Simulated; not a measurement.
Reactions of `[NH2][SbH2]`.

Program: an electronic-structure code. Geometries: PBE0-D4/def2-TZVP. ΔE: electronic, gas phase. CCSD(T)/CBS is the MP2 limit (def2-TZVPP, def2-QZVPP) plus CCSD(T) − MP2 in def2-TZVPP, frozen cores. This one scheme is used for every species. DFT in def2-TZVPP. def2 core potentials past Kr. For In, Sb outer-core shells are correlated without core-valence functions, which leaves a few kJ/mol of doubt a bond. Each species was taken in one conformer, which may not be the lowest.

```tsv
reaction	ωB97X-V (kcal/mol)	PBE-D4 (kcal/mol)	CCSD(T)/CBS(def2) (kcal/mol)
`[NH2][SbH2]` + `C[Si]N(C)C` → `C[N](C)[SbH2]` + `C[Si]N`	3.7	3.8	2.7
`[NH2][SbH2]` + `COC=C=N` → `[CH3][SbH][NH2]` + `N=C=CO`	-14.4	-16.0	-17.7
`[NH2][SbH2]` + `C[SiH](C)CO` → `[NH2][SbH][CH2]O` + `C[SiH2]C`	2.8	2.6	1.1
`[NH2][SbH2]` + `COC(O)S` → `[NH2][SbH][SH]` + `COCO`	-24.9	-25.9	-26.9
`[NH2][SbH2]` + `CCCC#N` → `CC[CH2][SbH2]` + `N#CN`	9.9	7.1	10.2
`[NH2][SbH2]` + `C[O][InH][O]C` → `C[O][SbH][NH2]` + `C[O][InH2]`	-1.2	-1.8	-0.3
`[NH2][SbH2]` + `[SiH3]CS` → `SC[SiH2][SbH2]` + NH₃	-13.9	-17.2	-15.8
`[NH2][SbH2]` + `CBC` → `CB[CH2][SbH2]` + NH₃	-5.7	-8.6	-9.2
`[NH2][SbH2]` + `FB(F)OP` → `P[O][SbH2]` + `NB(F)F`	-4.8	-5.3	-5.0
`[NH2][SbH2]` + `[SiH3][O][InH2]` → `[SiH3][O][SbH2]` + `[NH2][InH2]`	2.2	2.3	2.5
```

Largest T1 diagnostic: 0.017, for `C[O][InH2]`.

Wall times of runs on species here (4 to 15 atoms): PBE-D4/def2-TZVPP single point (30 runs), 0.85 to 3.5 s each; PBE0-D4/def2-TZVP vibrational analysis (22 runs), 7.5 s to 3.9 min each. They ran on 2 to 4 threads of various AMD EPYC, Arm Neoverse and Intel Xeon processors (where recorded). Some hosts were shared with other jobs. The program was a development build.
